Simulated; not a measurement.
Task: These are the eigenvalues of the occupied orbitals of an atom or ion with whole-number occupations (eV). Calculated with a radial shooting solver on a logarithmic mesh with Libxc functionals: Dirac Kohn-Sham, PBE, spin-unpolarised, spherical densities, point nucleus.

orbital  eigenvalue
1s1/2     -128701.2
2s1/2     -24481.17
2p1/2     -23629.70
2p3/2     -18885.23
3s1/2     -6310.617
3p1/2     -5925.578
3p3/2     -4819.995
3d3/2     -4224.772
3d5/2     -4006.351
4s1/2     -1694.276
4p1/2     -1519.014
4p3/2     -1224.511
4d3/2     -950.0214
4d5/2     -896.7333
4f5/2     -535.4154
4f7/2     -521.0234
5s1/2     -431.4385
5p1/2     -361.2430
5p3/2     -287.6401
5d3/2     -185.2462
5d5/2     -174.1585
6s1/2     -110.0076
6p1/2      -88.0221
6p3/2      -74.0158
5f5/2      -63.0678

Which element is it, and in what charge state? The configuration may be excited. Open shells, if any, fill j = l - 1/2 first.

Result: Z = 96, curium, charge +5: Cm5+ in [Rn] 5f5. The list shows which subshells hold electrons but not how many an open one holds; the 1s level, -4729.7 hartree, gives Z - s = 97.3 by -(Z - s)^2/2, which with screening and relativity narrows Z to a few neighbours, and the depths of the outer levels then fix element, charge and occupations together.

The run behind this took 0.2 s of wall time on one thread (processor not recorded).
